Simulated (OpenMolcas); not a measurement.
# Pa3+: moving or changing the point charges

Pa3+ among 8 point charges of -2 e arranged as a cube (Oh), 2.27 Å from the ion. The active orbitals were held to one l.
```
   1.3106    1.3106    1.3106  -2.00
   1.3106    1.3106   -1.3106  -2.00
   1.3106   -1.3106    1.3106  -2.00
   1.3106   -1.3106   -1.3106  -2.00
  -1.3106    1.3106    1.3106  -2.00
  -1.3106    1.3106   -1.3106  -2.00
  -1.3106   -1.3106    1.3106  -2.00
  -1.3106   -1.3106   -1.3106  -2.00
```

```json
{
 "Program": "OpenMolcas",
 "Method": "CASSCF",
 "Basis": "ANO-RCC-VTZP [9s8p6d4f2g1h]",
 "Scalar Hamiltonian": "DKH2, point nucleus",
 "Active space": "2 electrons in 7 orbitals (5f)",
 "State averaging": "2S+1 = 3 even, 21 roots; 2S+1 = 1 even, 27 roots kept (CI in the orbitals of an earlier block)",
 "Spin-orbit coupling": "state interaction with AMFI integrals over the reference wave functions"
}
```

Runs around this geometry, states (labels of O, the rotations of Oh). Energies in cm-1 above the lowest state or level, χT in cm3 K/mol; under a threefold ground state the first gap can be a small split of the lowest multiplet, not the spin-orbit step.

```tsv
R (Å)	Ground state	First state of that spin	First gap with spin-orbit (degeneracies)	Width of lowest J	χT at 300 K
2.27	3T1	3E 224.8	1352 (3, 2)	2213	1.170
2.41	3T1	3E 201.5	1169 (3, 2)	1855	1.205
2.72	3T1	3E 129.4	776.7 (3, 2)	1180	1.319
```

Taking the width of the lowest J multiplet as R^-n, n = -ln(1180 / 2213) / ln(2.72 / 2.27) = 3.5 between the shortest and longest distance.

Point charges carry no covalency, so the field is a model and not that of real ligands. No measured value stands beside these numbers.

Time and hardware: 3 timed runs behind this took 12 to 14 s of wall time each, on one thread of Arm Neoverse V1 or Arm Neoverse V2 (where recorded). Launch command: `OMP_NUM_THREADS=1 MOLCAS_MEM=2252 MOLCAS_PROJECT=a pymolcas a.inp > a.log`. Some hosts were shared with other jobs, which can slow a run.
